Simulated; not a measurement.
C₁₂H₆S₃⁺, that is benzotrithiophene with one electron fewer. The state is a doublet with charge 1. Geometry PBE-D4/def2-SVP; atoms count from 1.

```xyz
21

C     0.635    3.170    1.391
C     1.050    2.658    0.189
C     0.582    1.319   -0.020
C    -0.218    0.846    1.104
S    -0.347    2.053    2.333
C    -0.791   -0.450    1.126
C    -1.600   -1.086    2.135
C    -1.965   -2.363    1.779
S    -1.340   -2.825    0.224
C    -0.565   -1.297    0.008
C     0.214   -0.879   -1.123
C     0.547   -1.568   -2.315
C     1.335   -0.795   -3.170
S     1.689    0.772   -2.562
C     0.772    0.441   -1.098
H     0.846    4.165    1.807
H     1.669    3.218   -0.524
H    -1.897   -0.615    3.082
H    -2.575   -3.079    2.345
H     0.232   -2.592   -2.558
H     1.727   -1.092   -4.153
```

Estimate the Mulliken populations from the PBE0/def2-SVP orbitals of the program.


```csv
atom,charge (e),spin (α − β)
C1,-0.05,0.17
C2,0.01,-0.09
C3,0.05,0.15
C4,-0.10,0.26
S5,0.23,0.00
C6,0.03,-0.09
C7,0.03,0.13
C8,-0.08,-0.08
S9,0.26,0.17
C10,-0.15,0.03
C11,0.07,0.10
C12,0.00,0.02
C13,-0.04,0.22
S14,0.25,0.02
C15,-0.15,0.00
H16,0.13,-0.01
H17,0.08,0.00
H18,0.08,-0.01
H19,0.12,0.00
H20,0.08,0.00
H21,0.13,-0.01
```
Mulliken values depend strongly on the basis.

Where does the spin sit?

Summed by element: C 0.82, S 0.20, H -0.02, of 1 unpaired in all. Largest on single atoms: C4 0.26, C13 0.22, C1 0.17.

And the Mayer bond orders between heavy atoms (over 0.3)?

C1–C2 1.61 (1.37 Å); C1–S5 1.08 (1.76 Å); C2–C3 1.21 (1.43 Å); C3–C4 1.16 (1.46 Å); C3–C15 1.46 (1.40 Å); C4–S5 1.20 (1.73 Å); C4–C6 1.34 (1.42 Å); C6–C7 1.20 (1.44 Å); C6–C10 1.32 (1.42 Å); C7–C8 1.59 (1.38 Å); C8–S9 1.15 (1.74 Å); S9–C10 1.20 (1.73 Å); C10–C11 1.24 (1.43 Å); C11–C12 1.34 (1.42 Å); C11–C15 1.25 (1.43 Å); C12–C13 1.43 (1.40 Å); C13–S14 1.24 (1.72 Å); S14–C15 1.07 (1.76 Å).
